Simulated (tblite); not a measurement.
Level: GFN2-xTB in tblite, geometry and Hessian alike; calculated harmonic values, unscaled, isolated species. The method is semi-empirical: single wavenumbers can be off by several per cent or more. Modes of hydrogen on silicon can be 10 to 20 % off. One conformer each. Open shells enter through the occupations alone, without spin polarisation, and single modes of such species can be off by tens of per cent. Thermal functions are those of the rigid rotor and harmonic oscillator, without mixing of conformers.

**Question.** Order these by their zero-point energy, highest first (kJ/mol).
A. `C=CC/P=C\C`
B. `N#C[Si@@H]1C[C@H]1CF`
C. `CN[SiH2]C[SiH2]O`
D. `[H]/[C]=C\C1=CCCC1=O` [radical]
E. `O(CC)[SiH2]N[SiH3]`
F. `C[C@H]1C[C](Cl)C(Cl)=C1F` [radical]

**Answer.** C (333.7), E (328.1), A (320.8), D (298.3), F (269.9), B (234.8).

| SMILES | atoms | mass (u) | symmetry number | modes under 300 cm⁻¹ | ZPE (kJ/mol) | S translation (J/(mol K)) | S rotation | S vibration | S spin | S | Cp |
| --- | --- | --- | --- | --- | --- | --- | --- | --- | --- | --- | --- |
| CN[SiH2]C[SiH2]O | 17 | 121.04 | 1 | 7 | 333.7 | 168.7 | 118.7 | 116.6 | 0.0 | 404.0 | 161.8 |
| CCO[SiH2]N[SiH3] | 17 | 121.04 | 1 | 8 | 328.1 | 168.7 | 120.2 | 149.2 | 0.0 | 438.1 | 161.2 |
| C=CC/P=C\C | 15 | 100.04 | 1 | 6 | 320.8 | 166.3 | 116.0 | 100.0 | 0.0 | 382.3 | 124.4 |
| [H]/[C]=C\C1=CCCC1=O | 15 | 107.05 | 1 | 4 | 298.3 | 167.1 | 117.5 | 79.6 | 5.8 | 369.9 | 127.5 |
| C[C@H]1C[C](Cl)C(Cl)=C1F | 15 | 166.98 | 1 | 7 | 269.9 | 172.7 | 126.6 | 108.1 | 5.8 | 413.2 | 147.0 |
| N#C[Si@@H]1C[C@H]1CF | 13 | 115.03 | 1 | 5 | 234.8 | 168.0 | 118.2 | 91.3 | 0.0 | 377.5 | 129.5 |

Entropies and Cp are for 298.15 K and 1 bar.

Cost: 5 of the runs behind this (GFN2-xTB harmonic vibrations; inputs of 13 to 17 atoms) needed 0.41 to 0.93 s of wall time each (median 0.58 s), on one thread of various Arm Neoverse processors. The hosts were shared with other jobs.
